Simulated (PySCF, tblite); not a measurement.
## ZnF2 and 2 × ammonia

A gas-phase complex of ZnF2 and 2 × ammonia; neutral, singlet. The structure comes from a short search (6 tight-binding starts) and was relaxed by PBE0-D3(BJ)/def2-SVPD; another way of binding may lie lower. No frequency run checks that it is a minimum.

Parts: 1 = ZnF2 ([F][Zn][F]), atoms 1–3; 2 = ammonia (N), atoms 4–7; 3 = ammonia (N), atoms 8–11.

```tsv
atom	part	x (Å)	y (Å)	z (Å)
F1	1	-0.399	2.120	-0.609
Zn2	1	-0.550	0.323	-0.204
F3	1	0.512	-1.171	0.034
N4	2	-1.478	0.477	1.693
H5	2	-1.376	1.456	1.957
H6	2	-2.455	0.222	1.805
H7	2	-0.929	-0.093	2.334
N8	3	-1.705	-0.376	-1.839
H9	3	-1.224	-1.219	-2.149
H10	3	-2.689	-0.599	-1.719
H11	3	-1.629	0.331	-2.567
```

Contacts between parts, classed by geometry: Zn2···N4 2.118 Å (bond); Zn2···N8 2.120 Å (bond).

The parts are joined by the bonds Zn2–N4 and Zn2–N8, so these are energies of forming such bonds; deforming the relaxed parts to their shape in the adduct costs 11.8 kcal/mol, which the interaction energies leave out.

Interaction energies are complex less parts, with the parts frozen as they stand in it; counterpoise-corrected, in kcal/mol (PySCF).

(1) Give the interaction energy at each level run.

(2) What holds them together? Decompose the wB97M-D3(BJ)/def2-SVPD energy: frozen parts, their antisymmetrised product, then relaxation.

The parts were also relaxed and run alone, at the levels used for the complex: shieldings by PBE0/pcSseg-1; core levels by delta-SCF with SCAN, pcX-2 on the ionised atom and pcseg-1 elsewhere, spin-free X2C.

Values alone: shielding of Zn2 (ppm): 1761.6; shielding of N4 (ppm): 266.6; shielding of N8 (ppm): 266.6; F1 1s core level (eV): 691.47; N4 1s core level (eV): 405.54.

(3) How do these values change when the complex forms?

Answers

(1) 
| level | interaction | superposition error removed |
| --- | --- | --- |
| wB97M-D3(BJ)/def2-SVPD | -55.89 | -7.08 |
| PBE0-D3(BJ)/def2-SVPD | -57.79 | -6.94 |

(2) electrostatic -119.9, Pauli repulsion +103.8, orbital relaxation -43.5, dispersion correction -3.4 kcal/mol, which sum to the value before the counterpoise correction; the Pauli term holds the exchange-correlation of the frozen density too. Of the attraction, 72 % is electrostatic, 26 % is orbital relaxation, 2 % is dispersion correction.

(3) 
| property | alone | in the complex | change |
| --- | --- | --- | --- |
| shielding of Zn2 (ppm) | 1761.6 | 1635.9 | -125.7 |
| shielding of N4 (ppm) | 266.6 | 246.5 | -20.1 |
| shielding of N8 (ppm) | 266.6 | 246.3 | -20.3 |
| F1 1s core level (eV) | 691.47 | 688.41 | -3.06 |
| N4 1s core level (eV) | 405.54 | 407.03 | +1.49 |

Time and hardware: 5 timed runs behind this (inputs of 11 atoms) took 14 to 46 s of wall time each (median 21 s), on one thread of Intel Xeon 6975P-C. For example: PBE0/pcSseg-1 NMR shielding in PySCF, 15 s. The hosts were shared with other jobs.
